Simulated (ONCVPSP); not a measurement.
# What one change does to a pseudopotential (thorium, ONCV)

thorium (Th), optimised norm-conserving Vanderbilt (ONCV), made with ONCVPSP 4.0.1 (PBE, scalar-relativistic). Core [Xe] 4f14 5d10, reference 6s2 6p6 6d2 7s2. Waves: 6s+7s: rc 2.80 bohr, ncon 3, nbas 7, qcut 5.1 1/bohr, 2 projectors; 6p: rc 2.50 bohr, ncon 4, nbas 8, qcut 4.4 1/bohr, 2 projectors, debl 1.9 Ha; 6d: rc 3.90 bohr, ncon 4, nbas 9, qcut 3.6 1/bohr, 2 projectors, debl 3.1 Ha; f scattering state at 0.39 Ha: rc 4.10 bohr, ncon 4, nbas 9, qcut 2.9 1/bohr, 2 projectors, debl 2.6 Ha. Local part: polynomial inside 1.80 bohr (lpopt 5, dvloc0 -1 Ha). Core correction: none.

In the f channel the program set the typed energies aside and used -0.140, 2.460 Ha.

All-electron outer shells of the reference configuration (PBE, scalar-relativistic, ld1.x):

| shell | level (eV) | outermost node (bohr) | outermost maximum (bohr) |
| --- | --- | --- | --- |
| 6s | -45.89 | 0.81 | 1.42 |
| 6p | -23.33 | 0.93 | 1.67 |
| 7s | -4.41 | 1.82 | 3.53 |
| 6d | -3.08 | 1.13 | 2.43 |

Change: fully relativistic. In the f channel the program set the typed energies aside and used -0.125, 2.475 Ha (j = l + 1/2; the other j can differ).

Cutoffs: the cutoffs (Ha) at which the residual kinetic energy of the hardest occupied pseudo-wave falls to 1 and 0.1 mHa per electron; they do not see the model core or the augmentation charge, which bear on the density cutoff. Errors are all-electron minus pseudo energies relative to the spin-unpolarised reference configuration.

Question: Predict the effect on cutoff, ghosts and configuration errors.

Answer: The potential gets neither clearly harder nor softer (7.6 Ha and 9.5 Ha → 7.6 Ha and 9.7 Ha); of the 4 tests that both files solve, the error grows in 1 and shrinks in 2 by more than 15 % and 0.3 meV (median size 10.2 → 8.1 meV); neither file shows a bound ghost.

```tsv
quantity	base	changed
cutoff, loose	7.6 Ha	7.6 Ha
cutoff, tight	9.5 Ha	9.7 Ha
loose cutoff by channel	s 7.6 Ha, p 6.9 Ha, d 4.2 Ha	s 7.6 Ha, p 7.3 Ha, d 4.3 Ha
bound ghosts	none	none
GHOST(+) flags under 300 eV	s at 12.0 eV, f at 61.7 eV, p at 98.8 eV, d at 149.4 eV	s at 11.3 eV, f7/2 at 61.7 eV, f5/2 at 62.4 eV, p3/2 at 84.8 eV, p1/2 at 105.8 eV
error for 6s2 6p6 6d2 7s1, meV [ΔE 6.89 eV]	-4.1	-1.7
error for 6s2 6p6 6d2 7s0, meV [ΔE 19.07 eV]	-16	-10
error for 6s2 6p6 6d1 7s0, meV [ΔE 37.89 → 37.84 eV]	-1.9	+5.9
error for 6s1 6p6 6d2 7s2, meV [ΔE 50.84 → 50.60 eV]	-225	-194
s: phases at 2.83 bohr within 0.05 rad from the reference energy up to (Ha; the scan ends near 5)	0.4	0.4
```

Base: The cutoffs count occupied waves only; projector 2 of the f channel, the hardest unoccupied one, needs 23 Ha at the loose tolerance. Changed file: The cutoffs count occupied waves only; projector 2 of the f channel, the hardest unoccupied one, needs 23 Ha at the loose tolerance.

Cost: of two timed runs behind this, the shorter took 5.5 s of wall time and the longer 9 s, on one thread (processor not recorded).
